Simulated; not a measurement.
CH$_{5}$OSSi, SMILES `CO[SiH2][S]` radical. The species carries charge 0 and has multiplicity 2.

Cartesian coordinates in Å:
```
C -0.202 -1.363 -0.205
O 0.514 -0.219 -0.620
Si 0.386 1.243 0.098
S -1.564 2.062 0.153
H 0.068 -2.188 -0.865
H -1.282 -1.198 -0.268
H 0.052 -1.640 0.824
H 1.290 2.132 -0.663
H 0.739 1.170 1.546
```

**Question.** What are the harmonic wavenumbers in cm⁻¹ at PBE0-D4/def2-TZVP (finite differences of forces, unscaled)? (Best estimate.)

**Answer.** The calculation gave: 86, 93, 178, 288, 439, 502, 707, 783, 866, 898, 1151, 1182, 1213, 1479, 1495, 1498, 2179, 2254, 3022, 3088, 3131.

**Question.** Is this a minimum?

**Answer.** Yes, all 21 modes are real.

**Question.** Give the ideal-gas thermochemistry at 298.15 K and 1 bar (rigid rotor, harmonic oscillator; point group C1, symmetry number 1).

**Answer.** Zero-point energy 158.7 kJ/mol; H(298) − E = 177.6 kJ/mol; entropy 338.2 J/(mol·K), of which translation 165.4, rotation 109.9, vibration 57.2, electronic 5.8; G(298) − E = 76.8 kJ/mol. Modes under 100 cm⁻¹ are hindered rotations or soft bends, so the harmonic entropy is rough.

Wall-clock times of runs on this molecule (9 atoms): PBE0-D4/def2-TZVP relaxation, 84 s; PBE0-D4/def2-TZVP vibrational analysis, 1.9 min. They ran on 4 threads of Arm Neoverse V1. The hosts were shared, so the times are rough. The program was a development build.
